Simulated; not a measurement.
Born–Oppenheimer molecular dynamics of BF₃H₆N₂ (12 atoms, charge 0, multiplicity 1). It starts from a rough guess of a transition structure, not a stationary point.

Method: UKS B3LYP/6-31G.

```yaml
ensemble: NVE (velocity Verlet)
time_step: 0.5 fs
steps_asked: 150
starting_velocities_drawn_for: 300 K
seed: 795989
```

Frames 0.5 fs apart, positions in Å, forces in eV/Å.

Velocities at 15.0 fs (Å/ps):

```
B 2.30 9.41 3.84
N -6.06 9.49 7.78
F 2.46 -1.09 -2.09
F 0.89 -3.96 -0.23
H 105.72 -25.77 -26.85
F -6.84 -8.30 -5.18
H -15.13 -7.97 -2.98
N 1.93 2.95 -1.10
H 0.62 16.50 6.52
H -32.22 7.30 24.56
H 27.51 0.43 -2.24
H 12.03 -12.42 8.56
```

```xyz
12
Properties=species:S:1:pos:R:3:forces:R:3 time_fs=15.0 energy_less_start_eV=-0.825 T=937
B -1.297 -0.156 0.222 -5.15 -1.14 1.47
N -0.211 -0.847 -0.647 -2.19 -2.04 -2.11
F -2.547 0.068 -0.587 2.15 -0.26 0.38
F -1.767 -1.106 1.305 1.58 1.33 -1.48
H 0.831 1.390 0.633 2.05 -1.85 -0.84
F -0.910 1.107 0.750 0.30 -0.22 -0.08
H 0.642 -0.388 -0.446 3.05 1.27 0.94
N 1.690 0.781 0.245 -0.62 2.37 2.31
H -0.435 -0.712 -1.653 -0.07 0.06 0.61
H -0.117 -1.873 -0.520 -0.32 0.77 0.39
H 2.373 0.671 1.086 -1.22 0.19 -2.18
H 2.078 1.368 -0.517 0.44 -0.49 0.60
12
Properties=species:S:1:pos:R:3:forces:R:3 time_fs=15.5 energy_less_start_eV=-0.929 T=1014
B -1.296 -0.151 0.224 -5.25 -1.26 1.41
N -0.214 -0.842 -0.643 -2.30 -2.15 -2.15
F -2.546 0.067 -0.588 2.11 -0.26 0.37
F -1.766 -1.108 1.305 1.58 1.34 -1.47
H 0.887 1.375 0.619 0.89 -1.15 -0.34
F -0.914 1.103 0.747 0.42 -0.02 0.02
H 0.638 -0.390 -0.447 3.21 1.30 0.99
N 1.690 0.783 0.244 0.54 1.66 2.16
H -0.435 -0.704 -1.649 -0.10 0.01 0.59
H -0.134 -1.869 -0.507 -0.28 0.78 0.32
H 2.385 0.671 1.082 -1.33 0.14 -2.25
H 2.084 1.361 -0.512 0.53 -0.40 0.34
12
Properties=species:S:1:pos:R:3:forces:R:3 time_fs=16.0 energy_less_start_eV=-0.986 T=1054
B -1.297 -0.147 0.226 -5.29 -1.41 1.32
N -0.218 -0.838 -0.640 -2.05 -2.00 -2.02
F -2.544 0.067 -0.589 2.04 -0.25 0.36
F -1.766 -1.109 1.304 1.56 1.34 -1.45
H 0.944 1.357 0.604 -0.89 0.05 0.46
F -0.917 1.099 0.744 0.54 0.21 0.13
H 0.642 -0.390 -0.445 2.97 1.16 0.97
N 1.691 0.784 0.244 2.19 0.49 1.59
H -0.435 -0.696 -1.643 -0.13 -0.03 0.52
H -0.151 -1.862 -0.494 -0.24 0.71 0.25
H 2.394 0.672 1.073 -1.33 0.04 -2.19
H 2.092 1.353 -0.506 0.62 -0.31 0.06
12
Properties=species:S:1:pos:R:3:forces:R:3 time_fs=16.5 energy_less_start_eV=-0.932 T=1011
B -1.299 -0.143 0.229 -5.27 -1.58 1.20
N -0.222 -0.834 -0.637 -1.47 -1.64 -1.76
F -2.542 0.066 -0.590 1.96 -0.24 0.35
F -1.764 -1.111 1.304 1.54 1.34 -1.42
H 0.999 1.339 0.589 -3.28 1.81 1.60
F -0.920 1.095 0.742 0.66 0.45 0.25
H 0.653 -0.386 -0.440 2.41 0.88 0.88
N 1.693 0.787 0.245 4.35 -1.24 0.56
H -0.435 -0.687 -1.637 -0.17 -0.07 0.38
H -0.169 -1.854 -0.480 -0.19 0.58 0.19
H 2.400 0.673 1.059 -1.23 -0.08 -1.99
H 2.101 1.345 -0.500 0.70 -0.21 -0.24
12
Properties=species:S:1:pos:R:3:forces:R:3 time_fs=17.0 energy_less_start_eV=-0.766 T=888
B -1.302 -0.140 0.232 -5.20 -1.76 1.04
N -0.226 -0.830 -0.634 -0.72 -1.15 -1.40
F -2.540 0.065 -0.591 1.87 -0.23 0.34
F -1.763 -1.112 1.303 1.50 1.33 -1.38
H 1.047 1.326 0.579 -5.86 3.88 2.88
F -0.924 1.091 0.739 0.76 0.72 0.39
H 0.669 -0.381 -0.434 1.66 0.54 0.76
N 1.695 0.788 0.245 6.62 -3.25 -0.81
H -0.436 -0.679 -1.629 -0.21 -0.09 0.20
H -0.187 -1.845 -0.465 -0.14 0.39 0.13
H 2.403 0.674 1.040 -1.00 -0.24 -1.65
H 2.112 1.336 -0.495 0.74 -0.13 -0.51
12
Properties=species:S:1:pos:R:3:forces:R:3 time_fs=17.5 energy_less_start_eV=-0.622 T=786
B -1.306 -0.136 0.235 -5.08 -1.95 0.86
N -0.230 -0.827 -0.632 0.05 -0.63 -0.99
F -2.538 0.065 -0.592 1.75 -0.21 0.32
F -1.762 -1.113 1.302 1.46 1.32 -1.33
H 1.080 1.322 0.576 -7.61 5.43 3.81
F -0.927 1.087 0.737 0.84 0.99 0.53
H 0.690 -0.374 -0.426 0.87 0.21 0.64
N 1.698 0.790 0.245 7.96 -4.75 -2.05
H -0.437 -0.671 -1.621 -0.24 -0.12 0.00
H -0.206 -1.834 -0.450 -0.10 0.16 0.07
H 2.404 0.674 1.017 -0.63 -0.42 -1.14
H 2.125 1.327 -0.491 0.73 -0.04 -0.74
12
Properties=species:S:1:pos:R:3:forces:R:3 time_fs=18.0 energy_less_start_eV=-0.675 T=827
B -1.311 -0.134 0.238 -4.91 -2.14 0.67
N -0.235 -0.824 -0.630 0.74 -0.15 -0.57
F -2.535 0.064 -0.593 1.62 -0.19 0.31
F -1.760 -1.115 1.301 1.40 1.30 -1.26
H 1.095 1.331 0.581 -7.54 5.53 3.80
F -0.930 1.083 0.734 0.91 1.27 0.68
H 0.713 -0.367 -0.416 0.14 -0.05 0.52
N 1.703 0.790 0.245 7.40 -4.78 -2.59
H -0.439 -0.664 -1.613 -0.26 -0.13 -0.21
H -0.225 -1.823 -0.435 -0.05 -0.08 0.01
H 2.403 0.673 0.991 -0.11 -0.62 -0.45
H 2.139 1.317 -0.488 0.67 0.04 -0.90
12
Properties=species:S:1:pos:R:3:forces:R:3 time_fs=18.5 energy_less_start_eV=-0.915 T=1003
B -1.318 -0.131 0.242 -4.69 -2.32 0.46
N -0.239 -0.820 -0.627 1.29 0.24 -0.18
F -2.532 0.063 -0.593 1.47 -0.16 0.28
F -1.759 -1.115 1.300 1.34 1.28 -1.19
H 1.093 1.353 0.596 -5.74 4.09 2.82
F -0.933 1.079 0.732 0.95 1.54 0.83
H 0.736 -0.359 -0.405 -0.45 -0.22 0.42
N 1.709 0.790 0.245 5.03 -3.29 -2.39
H -0.442 -0.656 -1.606 -0.27 -0.15 -0.41
H -0.243 -1.813 -0.420 -0.01 -0.30 -0.04
H 2.402 0.671 0.964 0.55 -0.82 0.37
H 2.155 1.308 -0.488 0.55 0.11 -0.98
12
Properties=species:S:1:pos:R:3:forces:R:3 time_fs=19.0 energy_less_start_eV=-1.150 T=1178
B -1.325 -0.129 0.245 -4.43 -2.48 0.25
N -0.243 -0.817 -0.625 1.68 0.53 0.17
F -2.529 0.062 -0.594 1.30 -0.14 0.26
F -1.757 -1.116 1.298 1.26 1.24 -1.11
H 1.076 1.385 0.618 -3.26 2.00 1.42
F -0.935 1.075 0.730 0.98 1.80 0.98
H 0.758 -0.353 -0.393 -0.91 -0.32 0.34
N 1.716 0.789 0.244 1.99 -1.14 -1.93
H -0.445 -0.649 -1.599 -0.27 -0.16 -0.57
H -0.262 -1.803 -0.405 0.03 -0.49 -0.10
H 2.402 0.666 0.938 1.26 -1.00 1.26
H 2.173 1.299 -0.490 0.37 0.16 -0.97
12
Properties=species:S:1:pos:R:3:forces:R:3 time_fs=19.5 energy_less_start_eV=-1.239 T=1248
B -1.333 -0.128 0.249 -4.13 -2.60 0.04
N -0.246 -0.814 -0.623 1.94 0.70 0.45
F -2.526 0.062 -0.595 1.11 -0.12 0.22
F -1.755 -1.117 1.297 1.18 1.20 -1.02
H 1.052 1.421 0.643 -1.06 0.10 0.16
F -0.938 1.072 0.728 1.00 2.04 1.12
H 0.777 -0.347 -0.380 -1.25 -0.36 0.26
N 1.723 0.788 0.242 -0.65 0.80 -1.59
H -0.449 -0.643 -1.594 -0.25 -0.18 -0.66
H -0.281 -1.794 -0.391 0.07 -0.61 -0.17
H 2.405 0.660 0.915 1.89 -1.14 2.06
H 2.191 1.290 -0.494 0.16 0.18 -0.88
12
Properties=species:S:1:pos:R:3:forces:R:3 time_fs=20.0 energy_less_start_eV=-1.186 T=1212
B -1.343 -0.127 0.253 -3.79 -2.69 -0.15
N -0.250 -0.810 -0.621 2.07 0.76 0.66
F -2.523 0.061 -0.595 0.91 -0.09 0.18
F -1.753 -1.117 1.295 1.08 1.15 -0.92
H 1.025 1.458 0.668 0.55 -1.28 -0.77
F -0.941 1.069 0.726 1.01 2.24 1.25
H 0.794 -0.342 -0.366 -1.49 -0.36 0.19
N 1.730 0.787 0.241 -2.41 2.16 -1.38
H -0.453 -0.637 -1.590 -0.22 -0.21 -0.68
H -0.300 -1.787 -0.376 0.12 -0.66 -0.25
H 2.413 0.650 0.897 2.25 -1.21 2.58
H 2.210 1.282 -0.501 -0.09 0.17 -0.71
12
Properties=species:S:1:pos:R:3:forces:R:3 time_fs=20.5 energy_less_start_eV=-1.064 T=1121
B -1.353 -0.127 0.256 -3.41 -2.72 -0.32
N -0.253 -0.807 -0.619 2.11 0.72 0.79
F -2.519 0.060 -0.596 0.69 -0.07 0.12
F -1.750 -1.117 1.293 0.98 1.09 -0.81
H 0.999 1.492 0.692 1.61 -2.16 -1.37
F -0.943 1.067 0.724 1.00 2.42 1.36
H 0.807 -0.338 -0.352 -1.65 -0.33 0.12
N 1.736 0.786 0.239 -3.21 2.96 -1.12
H -0.458 -0.631 -1.588 -0.16 -0.25 -0.62
H -0.318 -1.781 -0.362 0.17 -0.62 -0.35
H 2.426 0.638 0.885 2.22 -1.18 2.68
H 2.228 1.274 -0.509 -0.33 0.14 -0.49
```

Of the whole run (75 fs, mean temperature of the second half 859 K): The conserved energy stayed within 1.3 meV per atom of its start (net change -0.51 meV per atom), so the integration is sound. The system heated up, since it started high on the potential surface and ran downhill. A run of 0.075 ps of so small a system gives no equilibrium averages. The orbitals stay closed-shell, which can raise the energy where a bond breaks towards radicals; this wasn't checked here. Limits of this set-up: no polarisation functions.

The run took 11 min on 1 thread of Arm Neoverse V2, with other jobs on the host, peak memory 0.21 GiB.
